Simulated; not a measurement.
La I, configuration [Xe] 4f0.5 5d1 6s1.5 (fractional occupations, a model configuration). Method: scalar-relativistic Kohn-Sham, PBE, spin-unpolarised, spherical densities, finite nucleus; Fermi nuclear charge, rms radius 4.855 fm; computed with a radial shooting solver on a logarithmic mesh with Libxc functionals.

X-ray form factor f0, the Fourier transform of the density (f0(0) = 57):

sin(theta)/lambda (1/angstrom)  f0 (electrons)
0.05                                    55.466
0.1                                     52.219
0.15                                    48.756
0.2                                     45.395
0.25                                    42.216
0.3                                     39.319
0.4                                     34.461
0.5                                     30.546
0.6                                     27.222
0.8                                     22.001
1                                       18.532
1.25                                    15.703
1.5                                     13.449
2                                        9.513

The run behind this took 0.21 s of wall time on one thread (processor not recorded).
